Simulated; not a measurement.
Reactions of CH$_{7}$GaOSi, SMILES `[OH][GaH][CH2][SiH3]`.

Program: an electronic-structure code. Geometries: PBE0-D4/def2-TZVP. ΔE: electronic, gas phase. CCSD(T)/CBS adds triple-zeta CCSD(T) − MP2 to the extrapolated MP2 energy (def2 sets, frozen cores). This one scheme is used for every species. DFT in def2-TZVPP. Elements past krypton have def2 core potentials. For Ga, In, Se outer-core shells are correlated without core-valence functions, which leaves a few kJ/mol of doubt a bond. Scalar relativity is left out up to krypton. Each species was taken in one conformer, which may not be the lowest. Close contacts that the SMILES don't draw, and that count in the energies: Ga···O 2.24 Å in `O[SiH2][CH2][GaH2]`.

| reaction | CCSD(T)/CBS(def2) (kJ/mol) |
| --- | --- |
| `[OH][GaH][CH2][SiH3]` + `OCO` → `OCOC[SiH3]` + `[OH][GaH2]` | 115 |
| `[OH][GaH][CH2][SiH3]` + `OB[SiH3]` → `[SiH3]BOC[SiH3]` + `[OH][GaH2]` | 120 |
| `[OH][GaH][CH2][SiH3]` + `C=[C]([AlH2])SC` → `C=C([SiH3])SC` + `[OH][GaH][CH2][AlH2]` | ? |
| `[OH][GaH][CH2][SiH3]` + HCl → `[OH][GaH][Cl]` + `C[SiH3]` | -121 |
| `[OH][GaH][CH2][SiH3]` + `[NH2][InH2]` → `[OH][GaH][NH][InH2]` + `C[SiH3]` | -56 |
| `[OH][GaH][CH2][SiH3]` + H₂Se → `[OH][GaH][SeH]` + `C[SiH3]` | -103 |
| `[OH][GaH][CH2][SiH3]` + `COC[SeH]` → `C[O][GaH][OH]` + `[SiH3]CC[SeH]` | ? |
| `[OH][GaH][CH2][SiH3]` + H₂S → `[SiH3][CH2][GaH][SH]` + H₂O | -38 |
| `[OH][GaH][CH2][SiH3]` + `[CH3][AlH][CH]=N` → `[SiH3][CH2][GaH2]` + `[CH3][AlH][C](=N)O` | ? |
| `[OH][GaH][CH2][SiH3]` → `O[SiH2][CH2][GaH2]` | -42 |

Fill in the missing values. (Estimate.)

The calculation gave: `[OH][GaH][CH2][SiH3]` + `C=[C]([AlH2])SC` → `C=C([SiH3])SC` + `[OH][GaH][CH2][AlH2]`: -1.1 kJ/mol; `[OH][GaH][CH2][SiH3]` + `COC[SeH]` → `C[O][GaH][OH]` + `[SiH3]CC[SeH]`: -77.4 kJ/mol; `[OH][GaH][CH2][SiH3]` + `[CH3][AlH][CH]=N` → `[SiH3][CH2][GaH2]` + `[CH3][AlH][C](=N)O`: +71.3 kJ/mol.

Largest T1 diagnostic: 0.016, for `[NH2][InH2]`.

Wall times of runs on species here (2 to 14 atoms): PBE0-D4/def2-TZVPP single point (26 runs), 0.2 to 5.5 s each on 2 to 4 threads; PBE0-D4/def2-TZVP vibrational analysis (16 runs), 0.8 s to 3.4 min each on 2 to 4 threads, plus one NVIDIA H100 GPU for 2 of the runs. They ran on various AMD EPYC, Arm Neoverse and Intel Xeon processors (where recorded). Some hosts and some GPUs were shared with other jobs. The program was a development build.
